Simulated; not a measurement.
Reactions of BrClSi, SMILES `Cl[Si]Br`.

Computed with an electronic-structure code on PBE0-D4/def2-TZVP structures; ΔE is electronic, products minus reactants. CCSD(T)/CBS adds triple-zeta CCSD(T) − MP2 to the extrapolated MP2 energy (def2 sets, frozen cores). This one scheme is used for every species. For Br outer-core shells are correlated without core-valence functions, which leaves a few kJ/mol of doubt a bond. Scalar relativity is left out up to krypton. One conformer a species, not always the lowest.

**Question.** Order these by ΔE at CCSD(T)/CBS, lowest first. (Best estimate.)
A. `Cl[Si]Br` + `CNC` → `CN(C)[Si]Cl` + HBr
B. `Cl[Si]Br` + H–F → `F[Si]Br` + HCl
C. `Cl[Si]Br` + H₂O → `O[Si]Cl` + HBr

**Answer.** B (-38.7 kJ/mol), C (-15.3 kJ/mol), A (+1.4 kJ/mol).

Largest T1 diagnostic: 0.014, for `O[Si]Cl`.

Wall-clock times of runs on species here: PBE0-D4/def2-TZVP vibrational analysis (9 runs), 0.8 s to 3.1 min each. They ran on 2 to 4 threads of AMD EPYC 7R13 or Arm Neoverse V1 (where recorded). Some shared hosts; development build.
